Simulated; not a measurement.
The krypton ion Kr3+, 33 electrons, occupied as [Ar] 3d10 4s2 4p3 (the NIST ground configuration). Calculated with a radial shooting solver on a logarithmic mesh with Libxc functionals: scalar-relativistic Kohn-Sham, r2SCAN, spin-polarised, spherical densities, finite nucleus; open shells are filled with parallel spins first; meta-GGA in the generalised Kohn-Sham scheme; Fermi nuclear charge, rms radius 4.1884 fm.

Normalised radial functions P(r) = r R(r), r in bohr:

```
   r/bohr * 3p down, o 3d up, + 4p down (the largest magnitude, 1.46, reaches the edge; | marks zero, & curves that meet)
 0.005886                             &
 0.007665                             &*
 0.009981                             &*
  0.01289                             &*
  0.01679                             o+*
  0.02186                             o+ *
  0.02846                             o +  *
  0.03706                             |o+    *
  0.04788                             |o +      *
  0.06234                             | o +       *
  0.08118                             |  o +        *
   0.1057                             |    +o        *
   0.1365                             |   +    o  *
   0.1778                             |+   *       o
   0.2315                       *  +  |                 o
   0.3015           *           +     |                      o
   0.3894   *                 +       |                        o
   0.5071  *                    +     |                       o
   0.6603        *                    +                   o
   0.8597                *            |       +     o
    1.111                       *     |       o     +
    1.446                           * |   o           +
    1.883                             *o            +
    2.452                             &        +
    3.167                             &   +
    4.124                             &+
     5.37                             &
```

3p down: eigenvalue -239.67 eV, 1 radial node at r = 0.200 bohr, <r> = 0.539 bohr, 90 % of the charge inside 0.820 bohr. 3d up: eigenvalue -123.35 eV, 0 radial nodes, <r> = 0.555 bohr, 90 % of the charge inside 0.907 bohr. 4p down (empty): eigenvalue -40.437 eV, 2 radial nodes at r = 0.194, 0.664 bohr, <r> = 1.65 bohr, 90 % of the charge inside 2.43 bohr.

Run time: the calculation behind this needed 0.16 s of wall time on one thread (processor not recorded).
